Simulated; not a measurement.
Reactions of `CN[SiH2]Cl`.

Program: an electronic-structure code. Geometries: PBE0-D4/def2-TZVP. ΔE: electronic, gas phase. CCSD(T)/CBS adds triple-zeta CCSD(T) − MP2 to the extrapolated MP2 energy (def2 sets, frozen cores). This one scheme is used for every species, atoms too. DFT in def2-TZVPP. No spin–orbit coupling; open shells (•) take unrestricted orbitals. For Ga outer-core shells are correlated without core-valence functions, so the limit isn't a true one: a few kJ/mol of doubt a bond, and 10 to 20 or more in all where bonds break to atoms. Scalar relativity is left out up to krypton. One conformer a species, not always the lowest.

| reaction | B2PLYP (kcal/mol) | HF/CBS(def2) (kcal/mol) | MP2/CBS(def2) (kcal/mol) |
| --- | --- | --- | --- |
| `CN[SiH2]Cl` + H• → `C[N][SiH2]Cl`• + H₂ | 4.1 | 2.0 | 14.2 |
| `CN[SiH2]Cl` + `C=NB(F)F` → `C=N[SiH2]NC` + `FB(F)Cl` | 13.6 | 14.5 | 12.9 |
| `CN[SiH2]Cl` + `O[SiH](O)S` → `O[SiH](O)S[SiH2]Cl` + CH₃NH₂ | 0.6 | 2.4 | -1.5 |
| `CN[SiH2]Cl` + `[Cl][GaH2]` → `CN[SiH2][GaH2]` + Cl₂ | 98.9 | 106.6 | 102.9 |
| `CN[SiH2]Cl` + `F[B](F)[AlH2]` → `CN[SiH2][AlH2]` + `FB(F)Cl` | 6.1 | 7.5 | 7.2 |
| `CN[SiH2]Cl` + CH₃NH₂ → `CN[SiH2]NC` + HCl | 12.6 | 13.8 | 12.7 |
| `CN[SiH2]Cl` + `BNC(C)O` → `BN[SiH2]NC` + `CC(O)Cl` | 15.1 | 15.9 | 15.6 |
| `CN[SiH2]Cl` + ethanol → `CCO[SiH2]Cl` + CH₃NH₂ | -10.0 | -11.6 | -9.6 |
| `CN[SiH2]Cl` + `CN[SiH2]F` → `CN([SiH2]F)[SiH2]Cl` + CH₃NH₂ | 1.5 | 2.2 | 0.0 |
| `CN[SiH2]Cl` + `CO[SiH](F)S` → `CO[SiH](F)S[SiH2]Cl` + CH₃NH₂ | 0.8 | 2.7 | -1.5 |

Problem. Give the CCSD(T)/CBS values in the same order. (Estimate.)

Solution. The calculation gave: 6.0, 13.1, -0.8, 97.7, 6.2, 12.1, 15.4, -9.7, 0.1, -0.7 kcal/mol.

Largest T1 diagnostic: 0.014, for `C[N][SiH2]Cl`•.

Wall-clock times of runs on species here (2 to 15 atoms): PBE0-D4/def2-TZVPP single point (25 runs), 0.05 to 15 s each on 2 to 4 threads, plus one NVIDIA H100 GPU for 2 of the runs; PBE0-D4/def2-TZVP vibrational analysis (18 runs), 0.15 s to 5.1 min each on 2 to 4 threads, plus one NVIDIA H100 GPU for 2 of the runs. They ran on various AMD EPYC, Arm Neoverse and Intel Xeon processors (where recorded). Some hosts and some GPUs were shared, so the times are rough. The program was a development build.
